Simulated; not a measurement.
Results of a calculation; reference values are marked as such.
Problem. Isoelectronic series with 12 electrons, each ion in its NIST ground configuration. Code: a radial shooting solver on a logarithmic mesh with Libxc functionals. Model: Dirac Kohn-Sham, PBE, spin-unpolarised, spherical densities, point nucleus. Total energies (hartree) and orbital eigenvalues (eV) (* marks an orbital that is empty in some or all of the ions):

ion    configuration  E (hartree)     3p1/2*      3s1/2      2p3/2      2p1/2
Dy54+       [Ne] 3s2   -9002.3032  -5131.538  -5264.440  -11662.24  -12490.25
W62+        [Ne] 3s2  -11598.3118  -6805.163  -6963.694  -15126.74  -16523.70
Pb70+       [Ne] 3s2  -14617.2116  -8777.342  -8965.079  -19059.73  -21317.63
Th78+       [Ne] 3s2  -18119.4680  -11090.44  -11312.28  -23470.33  -27007.25
Cf86+       [Ne] 3s2  -22192.8497  -13805.21  -14068.13  -28368.54  -33790.59

Estimate the row of Sg94+ ([Ne] 3s2).

Solution. E (hartree) -26972.7453; 3p1/2* -17013.82; 3s1/2 -17328.24; 2p3/2 -33764.73; 2p1/2 -41975.57.

Timing: 6 timed runs behind this needed 0.05 s of wall time each, on one thread (processor not recorded).
